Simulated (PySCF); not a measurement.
MgMe(CCH), C₃H₄Mg.
Bonds: Mg1–C2, Mg1–C6, C6–C7. Hydrogens: H3, H4, H5 on C2; H8 on C7.

Method: TDDFT PBE0/def2-SVPD, vertical, gas phase, core orbitals frozen in the response in PySCF. Isolated species at its PBE0-D3(BJ)/def2-SVP geometry, gas phase.

Q: Predict the UV-vis stick spectrum at this level.

A: 

| state | E (eV) | λ (nm) | ν̃ (cm⁻¹) | f | \|μ\| (D) | symmetry | main configurations (H = HOMO, L = LUMO) |
| --- | --- | --- | --- | --- | --- | --- | --- |
| S1 | 5.52 | 224.8 | 44490 | 0.0000 | 0.00 | – | H-2/H-1→L+1/L+2 (≥76%) |
| S2 | 5.65 | 219.6 | 45540 | 0.0000 | 0.01 | – | H-2/H-1→L+1/L+2 (≥78%) |
| S3 | 5.65 | 219.6 | 45540 | 0.0000 | 0.02 | – | H-2/H-1→L+1/L+2 (≥78%) |
| S4 | 5.68 | 218.3 | 45820 | 0.025 | 1.07 | E | H→L+1/L+2 (≥96%) |
| S5 | 5.68 | 218.3 | 45820 | 0.025 | 1.07 | E | H→L+1/L+2 (≥97%) |
| S6 | 5.87 | 211.2 | 47350 | 0.247 | 3.33 | A1 | H→L (96%) |
| S7 | 5.99 | 207.0 | 48310 | 0.032 | 1.18 | E | H-2/H-1→L (≥95%) |
| S8 | 5.99 | 207.0 | 48310 | 0.032 | 1.18 | E | H-2/H-1→L (≥95%) |
| S9 | 6.65 | 186.5 | 53630 | 0.217 | 2.93 | A1 | H-2/H-1→L+1/L+2 (≥79%) |

Triplets, Tamm–Dancoff:

```tsv
state	E (eV)	λ (nm)	main configurations (H = HOMO, L = LUMO)
T1	4.59	270.0	H-2/H-1→L+1/L+2 (≥57%)
T2	4.94	250.8	H→L (94%)
T3	4.99	248.2	H-2/H-1→L+1/L+2 (≥64%)
T4	4.99	248.2	H-2/H-1→L+1/L+2 (≥64%)
```

The lowest singlet lies at 5.52 eV (225 nm, ultraviolet) and is dark (f under 0.0005); its leading configuration is HOMO-2/HOMO-1→LUMO+1/LUMO+2 (≥76%). The most intense listed level is S6 at 5.87 eV (211 nm, f = 0.247), 0.35 eV above S1. S2/S3, S4/S5 and S7/S8 lie within about 0.01 eV of each other in each set; the point group C3v has degenerate representations, and within a degenerate level the listed configurations can mix freely. Löwdin shares by element: HOMO carbon 55% or more, magnesium 17%, hydrogen 16% or more; LUMO magnesium 73%, carbon 17% or more. The oscillator strengths of these states sum to 0.577; summed over the whole spectrum of an exact calculation they would give the number of electrons, 34 (Thomas–Reiche–Kuhn). Weighted by f, the mean energy of these states is 6.16 eV. Of the 9 states listed, 6 reach f = 0.01 and 3 stay under 0.0005. Symmetry labels in C3v follow from the direction of the transition dipole and are given only for states with f of 0.002 or more. Orbitals of the list HOMO-3 to LUMO+2 that lie within 0.01 eV of each other are written together with a slash and their weights summed (≥ marks a lower bound); for degenerate orbitals outside that list single weights are arbitrary. Singlets were solved by full linear response, triplets in the Tamm–Dancoff approximation. The highest level found (7.29 eV, f 0.0000 so far) is left out, since the window may have cut off a degenerate partner.

The run took 11 s wall on an Arm Neoverse N1 with one thread, shared host.
